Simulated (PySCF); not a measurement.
**A parent and its derivatives**

Theory: PySCF 2.14.0, density-fitted response routines, TDDFT B3LYP/def2-SVPD, vertical, gas phase, core orbitals frozen in the response, def2 core potentials past Kr. Geometries: PBE0-D3(BJ)/def2-SVP; one conformer of each isolated species. Triplets are in the Tamm–Dancoff approximation. 'Strongest' means the level of largest summed f among the lowest 10 singlets; it needn't be the same kind of state in each. Atoms past krypton carry core potentials; spin–orbit coupling is left out.

Parent: PtCpCl(PH3) (`[PH3]->[Pt+]1234([Cl])<-[cH]5[cH]->1[cH]->2[cH-]->3[cH]->45`), with lowest singlet excitation energy 2.31 eV, HOMO–LUMO gap 3.47 eV, S1–T1 gap 0.50 eV, mean static polarisability 135.9 au, LUMO energy -2.11 eV, oscillator strength of the strongest level 0.20. Its spectrum: 2.31 eV (f 0.001); 3.39 eV (f 0.004); 3.50 eV (f 0.008); 3.91 eV (f 0.006); 4.32 eV (f 0.015).

Q: Give the shifts from the parent for: anion: Cl to SMe (`C[S][Pt+]1234(<-[PH3])<-[cH]5[cH]->1[cH]->2[cH-]->3[cH]->45`); anion: Cl to I (`[PH3]->[Pt+]1234([I])<-[cH]5[cH]->1[cH]->2[cH-]->3[cH]->45`); anion: Cl to Me (`[CH3][Pt+]1234(<-[PH3])<-[cH]5[cH]->1[cH]->2[cH-]->3[cH]->45`); anion: Cl to H (`[H][Pt+]1234(<-[PH3])<-[cH]5[cH]->1[cH]->2[cH-]->3[cH]->45`); anion: Cl to Br (`[PH3]->[Pt+]1234([Br])<-[cH]5[cH]->1[cH]->2[cH-]->3[cH]->45`); anion: Cl to CN (`N#[C][Pt+]1234(<-[PH3])<-[cH]5[cH]->1[cH]->2[cH-]->3[cH]->45`).

A: 

```
          change                                                        SMILES  Δ S1 (eV)  Δ gap (eV)  Δ S1−T1 (eV)  Δ α (au)  Δ LUMO (eV)  Δ f (strongest)
anion: Cl to SMe   C[S][Pt+]1234(<-[PH3])<-[cH]5[cH]->1[cH]->2[cH-]->3[cH]->45      +0.33       +0.32         -0.14     +22.6        +0.59            +0.10
  anion: Cl to I    [PH3]->[Pt+]1234([I])<-[cH]5[cH]->1[cH]->2[cH-]->3[cH]->45      -0.21       -0.30         -0.06     +25.2        -0.16            -0.12
 anion: Cl to Me  [CH3][Pt+]1234(<-[PH3])<-[cH]5[cH]->1[cH]->2[cH-]->3[cH]->45      +0.58       +0.57         -0.12      +0.1        +1.10            +0.05
  anion: Cl to H    [H][Pt+]1234(<-[PH3])<-[cH]5[cH]->1[cH]->2[cH-]->3[cH]->45      +0.76       +0.72         -0.18     -13.7        +1.13            +0.03
 anion: Cl to Br   [PH3]->[Pt+]1234([Br])<-[cH]5[cH]->1[cH]->2[cH-]->3[cH]->45      -0.09       -0.12         -0.03      +9.0        -0.06            -0.11
 anion: Cl to CN  N#[C][Pt+]1234(<-[PH3])<-[cH]5[cH]->1[cH]->2[cH-]->3[cH]->45      +0.52       +0.52         -0.13      -2.5        +0.30             0.00
```

S1 falls most with anion: Cl to I (-0.21 eV), and it rises most with anion: Cl to H (+0.76 eV). S1 is simply the lowest singlet of each species and needn't be the same kind of state throughout. Over these 6 changes the shifts of S1 and of the HOMO–LUMO gap correlate with r = 1.00.

Lowest levels of each derivative:
- `C[S][Pt+]1234(<-[PH3])<-[cH]5[cH]->1[cH]->2[cH-]->3[cH]->45`: 2.63 eV (f 0.001); 2.84 eV (f 0.004); 4.08 eV (f 0.025)
- `[PH3]->[Pt+]1234([I])<-[cH]5[cH]->1[cH]->2[cH-]->3[cH]->45`: 2.10 eV (f 0.000); 2.84 eV (f 0.003); 3.13 eV (f 0.002)
- `[CH3][Pt+]1234(<-[PH3])<-[cH]5[cH]->1[cH]->2[cH-]->3[cH]->45`: 2.89 eV (f 0.001); 4.18 eV (f 0.016); 4.24 eV (f 0.011)
- `[H][Pt+]1234(<-[PH3])<-[cH]5[cH]->1[cH]->2[cH-]->3[cH]->45`: 3.07 eV (f 0.000); 4.38 eV (f 0.017); 4.44 eV (f 0.001)
- `[PH3]->[Pt+]1234([Br])<-[cH]5[cH]->1[cH]->2[cH-]->3[cH]->45`: 2.21 eV (f 0.000); 3.19 eV (f 0.004); 3.37 eV (f 0.004)
- `N#[C][Pt+]1234(<-[PH3])<-[cH]5[cH]->1[cH]->2[cH-]->3[cH]->45`: 2.83 eV (f 0.001); 4.38 eV (f 0.014); 4.56 eV (f 0.003)

Run times: 7 timed runs behind this (TDDFT B3LYP/def2-SVPD; inputs of 16 to 20 atoms) took 2.7 to 23 min of wall time each (median 4.3 min), on one thread of various Arm Neoverse and Intel Xeon processors. The hosts were shared with other jobs, which can slow a run.
